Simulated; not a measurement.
Tc III, 41 electrons, occupied as [Kr] 4d5. Calculated with a radial shooting solver on a logarithmic mesh with Libxc functionals: Dirac Kohn-Sham, PBE, spin-unpolarised, spherical densities, finite nucleus; open shells fill j = l - 1/2 first; Fermi nuclear charge, rms radius 4.4112 fm.

Spin-orbit splittings of the eigenvalues, e(l+1/2) - e(l-1/2), with zeta = 2 splitting/(2l+1) and mean radii in bohr:

| shell | occ. | splitting (eV) | zeta (eV) | <r> j=l-1/2 | <r> j=l+1/2 |
|---|---|---|---|---|---|
| 2p | 6 | 118.3 | 78.84 | 0.1271 | 0.1318 |
| 3p | 6 | 19.77 | 13.18 | 0.4090 | 0.4196 |
| 3d | 10 | 3.801 | 1.520 | 0.3970 | 0.4005 |
| 4p | 6 | 2.942 | 1.962 | 1.151 | 1.181 |
| 4d | 5 | 0.3070 | 0.1228 | 1.611 | 1.627 |

Run time: the calculation behind this took 0.1 s (wall time) on one thread (processor not recorded).
